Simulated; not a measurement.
Values are calculated unless marked as measured or tabulated.
Au2.5+, 76.5 electrons, occupied as [Xe] 4f14 5d(up 4.5, down 4) (fractional occupations, a model configuration).

Code: a radial shooting solver on a logarithmic mesh with Libxc functionals. Model: scalar-relativistic Kohn-Sham, PBE, spin-polarised, spherical densities, point nucleus.

Energy parts (Ry):
part                       energy
total                 -38020.3718
kinetic                42552.5408
electron-nucleus      -94458.2498
Hartree                14608.0968
exchange-correlation    -722.7596

Orbitals (lengths in bohr, moments of r in powers of bohr; <r^-3> diverges for s and p1/2):
orbital  occ.  eigenvalue (Ry)  <r^-3>   <1/r>
1s down     1        -5939.989       -   95.83
1s up       1        -5939.989       -   95.83
2s up       1        -1049.782       -   22.46
2s down     1        -1049.779       -   22.46
2p up       3        -907.6721   25490   19.97
2p down     3        -907.6698   25490   19.97
3s up       1        -249.4033       -   8.326
3s down     1        -249.4022       -   8.326
3p up       3        -208.1930    5831   7.592
3p down     3        -208.1918    5831   7.592
3d up       5        -164.2209   724.0   7.145
3d down     5        -164.2188   724.0   7.145
4s up       1        -55.80264       -   3.568
4s down     1        -55.79989       -   3.568
4p up       3        -42.29254    1403   3.221
4p down     3        -42.29000    1403   3.221
4d up       5        -26.08532   152.3   2.886
4d down     5        -26.08237   152.3   2.886
5s up       1        -10.09042       -   1.462
5s down     1        -10.07150       -   1.464
4f up       7         -8.09411   29.38   2.463
4f down     7         -8.08989   29.40   2.463
5p up       3         -6.50350   238.6   1.244
5p down     3         -6.48017   239.1   1.245
5d up     4.5         -2.49958   15.13  0.8907
5d down     4         -2.47381   15.12  0.8901

The highest occupied level is 5d down at -33.658 eV. Summed over all electrons, <r^2> = 39.77 bohr^2, which gives a Langevin (diamagnetic) susceptibility term of -31.5 x 10^-6 cm^3/mol. Spin moment in Bohr magnetons: 0.5. The density falls to 0.001 e/bohr^3 at r = 3.39 bohr.

Timing: the run behind this took 0.25 s of wall time on one thread (processor not recorded).
